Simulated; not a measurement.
`C[SiH](S)CF` + `O=[CH][AlH][OH]` → `C[SiH](S)C=O` + `[OH][AlH][CH2]F`  (redistribution)

Calculated with an electronic-structure code (gas phase, PBE0-D4/def2-TZVP geometries, no zero-point term in ΔE). CCSD(T)/CBS is the MP2 limit (def2-TZVPP, def2-QZVPP) plus CCSD(T) − MP2 in def2-TZVPP, frozen cores. Functionals use def2-TZVPP. One conformer a species, not always the lowest.

`C[SiH](S)CF`:

Z-matrix (Å, degrees):
```
C
Si 1 1.861
H 1 1.093 2 109.8
H 1 1.091 2 110.9 3 -120.2
H 1 1.093 2 111.0 3 119.4
S 2 2.143 1 113.2 3 -177.9
C 2 1.894 1 110.1 3 -56.8
H 2 1.485 1 111.7 3 65.1
H 6 1.344 2 94.6 1 53.8
F 7 1.395 2 110.0 1 53.0
H 7 1.096 2 111.3 1 -66.7
H 7 1.095 2 111.3 1 173.2
```

`O=[CH][AlH][OH]`:

```xyz
7

O     0.179    2.325   -0.562
C    -0.423    1.274   -0.582
Al    0.434   -0.311    0.319
O    -0.445   -1.757    0.255
H    -1.415    1.243   -1.098
H     1.838   -0.185    1.032
H    -0.167   -2.588    0.636
```

`C[SiH](S)C=O`:

```xyz
11

C     0.628   -0.731   -1.189
Si    0.335    0.563    0.107
S    -1.105    2.052   -0.433
C    -0.311   -0.284    1.709
O    -0.595   -1.456    1.739
H     0.947   -0.277   -2.129
H    -0.286   -1.303   -1.366
H     1.399   -1.430   -0.855
H     1.548    1.357    0.440
H    -2.095    1.167   -0.643
H    -0.464    0.343    2.621
```

`[OH][AlH][CH2]F`:

```xyz
8

O    -0.770   -0.768    1.645
Al    0.432   -0.403    0.505
C    -0.204    0.656   -1.036
F     0.855    0.910   -1.918
H    -0.621   -1.271    2.443
H     1.926   -0.887    0.696
H    -0.626    1.622   -0.734
H    -0.992    0.142   -1.600
```

```tsv
level	ΔE (eV)
PBE	-0.02
HF/def2-QZVPP	0.03
SCS-MP2/def2-QZVPP	0.02
MP2/CBS(def2)	0.01
```

(1) What does CCSD(T)/CBS give? (Best estimate.)

Largest T1 diagnostic among the species: 0.015.

## Answers

(1) The program gave: +0.02 eV. The listed levels differ from it by -0.04, 0.01, 0.00, -0.01 eV.

CCSD(T)/CBS has its own doubt, a few kJ/mol and more with outer-core shells, so smaller differences from it don't rank the levels.

Wall times of runs on species here (7 to 12 atoms): PBE0-D4/def2-TZVPP single point (4 runs), 2.3 to 3.8 s each; MP2/def2-QZVPP single point (4 runs), 13 to 35 s each; PBE0-D4/def2-TZVP relaxation (4 runs), 21 to 96 s each; PBE0-D4/def2-TZVP vibrational analysis (3 runs), 73 s to 3.5 min each; CCSD(T)/def2-TZVPP single point (4 runs), 39 s to 3.9 min each. They ran on 2 to 4 threads of Arm Neoverse V1 or Arm Neoverse V2. The hosts were shared, and the program was a development build.
